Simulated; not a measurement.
Spin states of ReH4, started square planar. Each multiplicity (2, 4) was relaxed separately from this start (or a copy with other small noise):

```xyz
5

Re     0.0475     0.0036    -0.0016
H      1.7905    -0.0259     0.0212
H      0.0496     1.8558    -0.0269
H     -1.8557     0.0314    -0.0347
H     -0.0318    -1.8650     0.0420
```

Charge 0. Energies are electronic, without zero-point terms. Only these multiplicities were tried. The multiplicity alone is fixed; the spatial state is the one that the search reached.

What spin state does PBE/def2-TZVP with def2 ECPs (unrestricted) prefer here?

Doublet < quartet. The doublet lies lowest; the quartet follows 3.8 kcal/mol above it.

```tsv
state	ΔE (kcal/mol)	<S²>	point group	bonding	Hessian
doublet	0.0	0.76	Cs	same bonds, four-coordinate with largest angles of 112° and 112°	minimum
quartet	3.8	3.77	Cs	same bonds, four-coordinate with largest angles of 143° and 129°	minimum
```

- doublet: distances Re1–H2 1.639 Å, Re1–H3 1.648 Å, Re1–H4 1.639 Å, Re1–H5 1.608 Å; angles at Re1 65, 65, 86, 109, 112, 112°.
- quartet: distances Re1–H2 1.713 Å, Re1–H3 1.647 Å, Re1–H4 1.647 Å, Re1–H5 1.713 Å; angles at Re1 65, 66, 67, 129, 129, 143°.

Spin–orbit coupling is left out, which matters for heavy atoms.
